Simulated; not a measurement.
A set of 12 reactions (substitution), with CCSD(T)/CBS values in kJ/mol:

```csv
reaction,ΔE
`N=C([SiH3])Cl` + H₂Te → `N=C([SiH3])[TeH]` + HCl,-12.0
`CC(C)[O][Ge][F]` + `[OH][Hf]([OH])([OH])[F]` → `CC(C)[O][Hf]([OH])([OH])[F]` + `[OH][Ge][F]`,-11.6
`N[SiH2]C(F)[TeH]` + `C=N` → `C=NC(F)[SiH2]N` + H₂Te,-2.1
`CCC(O)(F)F` + `[OH][AlH2]` → `CC[O][AlH2]` + `OC(F)F`,78.0
`CCCCCCCC#N` + H–F → `CCCCF` + `CCCC#N`,42.3
`[CH3][Ge]([CH3])([CH3])[CH3]` + `S[SiH2]S` → `CS[SiH2]S` + `[CH3][GeH]([CH3])[CH3]`,39.1
`CB(F)[SiH3]` + `C=C[Si](N)(O)F` → `C=C[Si](N)(F)OC` + `FB[SiH3]`,113.7
`BC1=CCO1` + HCl → `ClC1=CCO1` + BH₃,92.9
`O[SiH2]C[SiH](O)F` + HCl → `O[SiH2]CCl` + `O[SiH2]F`,104.3
`CB1N=C1C` + `[SH][Sn][Cl]` → `C[S][Sn][Cl]` + `CB1C=N1`,46.1
`CCCCCCCC#N` + HCl → `CCCCCCl` + `CCC#N`,16.8
`C[SiH](Cl)[SiH2]O` + `[OH][Mg][SH]` → `C[S][Mg][OH]` + `O[SiH2][SiH2]Cl`,82.2
```

Computed with an electronic-structure code on PBE0-D4/def2-TZVP structures; ΔE is electronic, products minus reactants. CCSD(T)/CBS is the MP2 limit (def2-TZVPP, def2-QZVPP) plus CCSD(T) − MP2 in def2-TZVPP, frozen cores. This one scheme is used for every species. Functionals use def2-TZVPP. Elements past krypton have def2 core potentials. For Ge, Hf, Mg, Sn, Te outer-core shells are correlated without core-valence functions, which leaves a few kJ/mol of doubt a bond. Scalar relativity is left out up to krypton. One conformer a species, not always the lowest.

(1) Give the mean, mean absolute and largest difference (level minus CCSD(T)/CBS, kJ/mol) for: PBE0-D4, ωB97X-V, ωB97M-V, B2PLYP, r2SCAN, PBE0, HF/def2-TZVPP, MP2/def2-TZVPP, SCS-MP2/def2-TZVPP, CCSD/def2-TZVPP, HF/def2-QZVPP, HF/CBS(def2), MP2/CBS(def2), CCSD/CBS(def2). (An estimate is asked.)

The largest T1 diagnostic in the set is 0.015, for `[OH][Hf]([OH])([OH])[F]` (customary mark 0.02).

CCSD(T)/CBS is a level of theory with its own doubt, and the functionals carry their triple-zeta basis error, so these figures describe this set and don't rank the functionals.

Answers

(1) The program gave:
```tsv
level	mean	mean absolute	largest
PBE0-D4	-1.9	4.7	-12.6
ωB97X-V	-3.6	6.6	-16.8
ωB97M-V	-1.2	4.6	-13.3
B2PLYP	-4.3	6.6	-18.8
r2SCAN	-2.1	6.4	-20.5
PBE0	-3.3	6.8	-16.9
HF/def2-TZVPP	-8.9	14.0	-34.9
MP2/def2-TZVPP	0.8	3.3	-7.6
SCS-MP2/def2-TZVPP	-2.8	4.1	-8.5
CCSD/def2-TZVPP	-1.0	4.3	-10.8
HF/def2-QZVPP	-9.1	13.9	-34.5
HF/CBS(def2)	-9.1	13.9	-34.4
MP2/CBS(def2)	1.4	3.4	10.3
CCSD/CBS(def2)	-0.3	1.3	-3.1
```

Wall-clock times of runs on species here (2 to 24 atoms): PBE0-D4/def2-TZVPP single point (43 runs), 0.15 to 19 s each on 2 to 5 threads, plus one NVIDIA H100 GPU for 8 of the runs; wB97X-V/def2-TZVPP single point (43 runs), 0.4 to 32 s each on 2 to 5 threads, plus one NVIDIA H100 GPU for 8 of the runs; MP2/def2-QZVPP single point (36 runs), 3.4 to 69 s each on 2 to 5 threads, plus one NVIDIA H100 GPU for 9 of the runs; PBE0-D4/def2-TZVP vibrational analysis (30 runs), 1.2 s to 7.9 min each on 2 to 4 threads. They ran on various AMD EPYC, Arm Neoverse and Intel Xeon processors (where recorded). Some hosts and some GPUs were shared with other jobs. The program was a development build.
